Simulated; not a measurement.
## Ligand exchange: C2HCl2Ga + CH6Cl2Si2 → C2H2ClGa + CH5Cl3Si2

Species: C2HCl2Ga `C#[C][Ga]([Cl])[Cl]`, singlet; CH6Cl2Si2 `Cl[SiH2]C[SiH2]Cl`, singlet; C2H2ClGa `C#[C][GaH][Cl]`, singlet; CH5Cl3Si2 `Cl[SiH2]C[SiH](Cl)Cl`, singlet. The partners trade Cl for H: Ga–Cl and Si–H bonds give way to Ga–H and Si–Cl.

Shapes, held fixed at every level: PBE0-D4/def2-TZVP. Flexible molecules stand in one conformer, not always the lowest. Programs: an electronic-structure code. Electronic energies: no zero-point or thermal term.

**Question.** Estimate ΔE of this reaction.

**Answer.** MP2/def2-TZVPP gives ΔE = +10.0 kJ/mol; the levels span -1.5 to +28.5. They disagree on the sign: 6 of 7 are positive. The median of the levels is +8.0. No measured value is set beside it here. Relativity is left out for Ga. Outer-core shells of Ga are correlated, in sets that cover them unevenly.

| level | kind | ΔE (kJ/mol) |
| --- | --- | --- |
| HF/def2-SVP | Hartree–Fock | +28.5 |
| SPW92/def2-TZVPP | LDA | -1.5 |
| r2SCAN-D4/def2-TZVPP | meta-GGA | +6.2 |
| B3LYP-D4/def2-TZVPP | global hybrid | +7.2 |
| r2SCAN0-D4/def2-TZVPP | global hybrid | +8.0 |
| CCSD/def2-SVP | coupled cluster or CI | +25.0 |
| MP2/def2-TZVPP | perturbation theory | +10.0 |

Time and hardware: 27 timed runs behind this (inputs of 6 to 11 atoms) needed 0.6 to 90 s of wall time each (median 4.3 s), on 2 to 4 threads of AMD EPYC 7R13 or Arm Neoverse V2 (where recorded), plus one NVIDIA H100 GPU for 7 of the runs. Some hosts and some GPUs were shared with other jobs. The program was a development build.
